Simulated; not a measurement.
Polarisability of the francium ion Fr2+, [Hg] 6p5, at imaginary frequency. All-electron calculation, non-relativistic Kohn-Sham, LDA (Slater exchange, VWN5 correlation), spin-polarised, spherical densities, point nucleus; open shells are filled with parallel spins first (spin-orbit coupling, left out, can overturn this in heavy ions); relativity is left out, which matters for an element this heavy. Program: a radial shooting solver on a logarithmic mesh with Libxc functionals. Response by self-consistent Sternheimer equations with the Hartree and adiabatic LDA kernel.

| w (hartree) | alpha1(iw) (bohr^3) |
|---|---|
| 0.00266 | 15.77 |
| 0.0143 | 15.77 |
| 0.0360 | 15.73 |
| 0.0697 | 15.61 |
| 0.118 | 15.31 |
| 0.186 | 14.67 |
| 0.280 | 13.50 |
| 0.413 | 11.62 |
| 0.605 | 9.102 |
| 0.892 | 6.379 |
| 1.35 | 4.012 |
| 2.12 | 2.289 |
| 3.59 | 1.140 |
| 6.94 | 0.4331 |
| 17.5 | 0.1028 |

Static values: alpha1 = 15.77 bohr^3 (2.337 angstrom^3; uncoupled 27.68). C6 = 140.0, triple-dipole C9 = 1574 atomic units. One-pole (London) frequency 4 C6 / (3 alpha1^2) = 0.750 hartree, against 0.970 for minus the highest occupied eigenvalue. The dipole shielding factor is 0.977, as the force sum rule N/Z = 0.977 demands.

The calculation behind this needed 2 s of wall time on one thread (processor not recorded).
